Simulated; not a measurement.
Np LXXI, 23 electrons, occupied as [Ar] 3d5.

Method: scalar-relativistic Kohn-Sham, SCAN, spin-polarised, spherical densities, finite nucleus; open shells are filled with parallel spins first (spin-orbit coupling, left out, can overturn this in heavy ions); meta-GGA in the generalised Kohn-Sham scheme; Fermi nuclear charge, rms radius 5.7436 fm; computed with a radial shooting solver on a logarithmic mesh with Libxc functionals.

Energy parts (eV):
| part | energy |
|---|---|
| total | -638850.03 |
| kinetic | 775850.76 |
| electron-nucleus | -1482236.54 |
| Hartree | 75222.27 |
| exchange-correlation | -7686.52 |

Orbitals (lengths in bohr, moments of r in powers of bohr; <r^-3> diverges for s and p1/2; r(90%) holds 90 % of the orbital's charge):
orbital,occ.,eigenvalue (eV),r(90%),<r^2>,<r^-3>
1s up,1,-124511.8,0.0249,0.0002539,-
1s down,1,-124510.5,0.0249,0.0002539,-
2s up,1,-27655.97,0.0877,0.003750,-
2s down,1,-27618.34,0.0876,0.003742,-
2p up,3,-23810.87,0.0856,0.003359,50260
2p down,3,-23777.65,0.0855,0.003349,50410
3s up,1,-10456.95,0.204,0.02238,-
3s down,1,-10405.37,0.205,0.02248,-
3p up,3,-9359.993,0.212,0.02347,13610
3p down,3,-9310.043,0.212,0.02359,13490
3d up,5,-8532.422,0.195,0.01891,1525

The highest occupied level is 3d up at -8532.4 eV. Summed over all electrons, <r^2> = 0.3087 bohr^2, which gives a Langevin (diamagnetic) susceptibility term of -0.245 x 10^-6 cm^3/mol.

Empty levels of this run are not shown, since the potential may be unsettled where no density lies.

The run behind this took 0.13 s of wall time on one thread (processor not recorded).
